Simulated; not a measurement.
Task: All-electron atom: Sg2+ in [Rn] 5f14 6d3 7s1 (the NIST ground configuration). All-electron calculation, scalar-relativistic Kohn-Sham, exchange-only PBE, spin-unpolarised, spherical densities, point nucleus. Program: a radial shooting solver on a logarithmic mesh with Libxc functionals. Some entries of the table are withheld. Estimate them.

| orbital | occ. | eigenvalue (Ry) | <r> (bohr) |
|---|---|---|---|
| 1s | 2 | -12241.48 | 0.01081 |
| 2s | 2 | -2427.614 | 0.04540 |
| 2p | 6 | -1882.712 | 0.04466 |
| 3s | 2 | -640.6038 | 0.1180 |
| 3p | 6 | -494.1734 | 0.1263 |
| 3d | 10 | -396.5755 | 0.1159 |
| 4s | 2 | -177.6126 | 0.2524 |
| 4p | 6 | -130.2162 | 0.2796 |
| 4d | 10 | -93.02564 | 0.2887 |
| 4f | 14 | -56.91238 | 0.2762 |
| 5s | 2 | -44.02539 | 0.5046 |
| 5p | 6 | -28.56864 | 0.5794 |
| 5d | 10 | (1) | 0.6617 |
| 6s | 2 | -7.94845 | 1.077 |
| 6p | 6 | -4.19241 | 1.364 |
| 5f | 14 | -3.41687 | 0.8618 |
| 7s | 1 | (2) | 2.690 |
| 6d | 3 | -1.40459 | 2.086 |

Result: 
(1) 5d eigenvalue (Ry): -15.43285
(2) 7s eigenvalue (Ry): -1.54701

The calculation behind this needed 0.23 s (wall time) on one thread (processor not recorded).
